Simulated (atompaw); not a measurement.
**Pseudopotential generation for copper: PAW (atompaw), PBE, scalar-relativistic.**

atompaw 4.2.0.5 input, output lines left out:

```
Cu 29
GGA-PBE scalarrelativistic loggrid 1500 logderivrange -7 5 301
4 4 3 0 0 0
4 0 1
4 1 0
0 0 0
c
c
c
v
c
v
v
v
2
1.80 1.45 1.55 1.45
y
0.1
n
n
y
1.55
n
custom rrkj gramschmidtortho besselshape
3 -0.5 troulliermartins
1.80
1.80
1.15
1.80
1.25
1.25
```

All-electron outer shells of the reference configuration (PBE, scalar-relativistic, ld1.x):

| shell | level (eV) | outermost node (bohr) | outermost maximum (bohr) |
| --- | --- | --- | --- |
| 2p | -916.98 | – | 0.16 |
| 3s | -114.70 | 0.29 | 0.61 |
| 3p | -72.14 | 0.26 | 0.62 |
| 3d | -5.04 | – | 0.60 |
| 4s | -4.61 | 0.89 | 2.27 |
| 4p | -0.70 | 0.97 | 3.65 |

What the tests gave:

```json
{"Cutoffs needed": "100 Ry and 160 Ry (the cutoffs (Ry, on a coarse ladder) from which the occupation-weighted sum of valence levels, in a spherical-Bessel basis at the reference potential, stays within 10 and 1 mRy of its value at 400 Ry)", "Ghost test": "ghost state, extra bound levels that the all-electron valence spectrum of the same l lacks: s at -46.1 eV; a true bound ghost makes a file unfit for plane-wave use (spherical-Bessel basis up to 400 Ry, 20 bohr box)", "Lowest eigenvalue of the overlap operator": "0.51 (s channel)", "Overlap eigenvalues printed by atompaw (projector basis)": "0.727, 2.27, 3.33, 12.3, 14.6, 887", "Share of each valence orbital outside the PAW sphere": "4s 84 %, 3p 1 %, 4p 97 %, 3d 12 %"}
```

Generation and tests took about 9.1 s on one core of a shared server CPU.
